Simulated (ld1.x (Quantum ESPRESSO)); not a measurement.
Transferability test, ultrasoft potential for Mg

- Element: magnesium (Mg)
- Generator: ld1.x (Quantum ESPRESSO) 7.5
- Type: ultrasoft
- Functional: PBE
- Relativity: non-relativistic
- Frozen core: [He]
- Valence charge: 10
- Reference configuration: 2s2 2p6 3s1 3p0 (charge +1)
- Partial waves: 2s (bound): rcut 1.30, rcutus 1.40 bohr; 3s (bound): rcut 1.30, rcutus 1.40 bohr; 2p (bound): rcut 1.20, rcutus 1.35 bohr; 3p (bound, empty): rcut 1.20, rcutus 1.35 bohr
- Local potential: all-electron potential smoothed inside 1.10 bohr (lloc = -1)
- Core correction: Bessel-smoothed model core, default radius (core density twice the valence density)
- Augmentation charge: built from norm-conserving waves at rcut, not smoothed further

Energies are relative to the spin-unpolarised reference configuration 2s2 2p6 3s1 3p0; without spin polarisation the order of configurations can differ from experiment. Not all tests gave a result: test run stopped at test 6 of 7 (negative rho), 1 before it not solved. Left out of the table: 2s2 2p6 3s0 3p2 (solver errors, printed error -9.4 eV).

Its overlap operator is not positive definite in a basis up to 400 Ry (lowest eigenvalue s -2.47), so the file is unfit for use: the generalised eigenproblem breaks down once the basis is large enough, and its test numbers describe a broken file.

```
valence configuration  charge  ΔE all-electron (eV)  error AE − PS (meV)
      2s2 2p6 3s2 3p0       0                -7.949                 -418
      2s2 2p6 3s0 3p0      +2                15.002                +1038
    2s2 2p6 3s1.5 3p0    +0.5                -4.809                 -266
      2s1 2p6 3s2 3p0      +1                83.213                -3567
```

Levels in the configuration 2s2 2p6 3s1.5 3p0:

```tsv
level	all-electron (eV)	pseudo (eV)
2s	-83.807	-85.342
2p	-50.908	-52.411
3s	-7.908	-7.499
```

A Bessel basis up to 400 Ry misses an occupied level by 2.08 Ry, so cutoffs and ghosts were not judged.  The potential misses its own reference levels by up to 1.2 eV, so it is not fit for use.

The calculation behind this took 1.3 s (wall time) on one thread (processor not recorded).
